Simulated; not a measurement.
Program: an electronic-structure code.

Input file:

```yaml
crystal:
  periodic: [false, false, false]
  atoms:
    - { symbol: "N", position_ang: [-0.272157, 0.462915, -0.404121] }
    - { symbol: Sn, position_ang: [0.347078, -0.053957, 1.472717] }
    - { symbol: F, position_ang: [0.952955, -1.765024, 0.680893] }
    - { symbol: H, position_ang: [-0.7052, 1.33037, -0.771437] }
    - { symbol: H, position_ang: [-0.225672, -0.279278, -1.119529] }
basis:
  gaussian: { orbitals: def2-SVP }
hamiltonian:
  xc: pbe
  dispersion: d4
md:
  timestep: 3.0
  n_steps: 25
  ensemble: nvt_langevin
  initial_velocities: maxwell_boltzmann
  seed: 411195
scf:
  lower_state_search: "off"
```

Command:

```bash
$ dft run input.yaml --threads 1 --pin off --max-ram 2048MiB --backend cpu --events-out ev --progress --plain --runs-dir out
```

Task: Does this input run?

Result: The program refused the input.

```
Error: invalid value for `md.temperature`: is required — the nvt_* ensembles, npt_langevin and the maxwell_boltzmann velocity draw need a target temperature in K
```

Cost: the PBE-D4/def2-SVP dynamics run behind this (5 atoms in its input) lasted 0.01 s of wall time on one thread of Intel Xeon Platinum 8375C (Ice Lake). The host was shared, so the time is rough. The program was a development build.
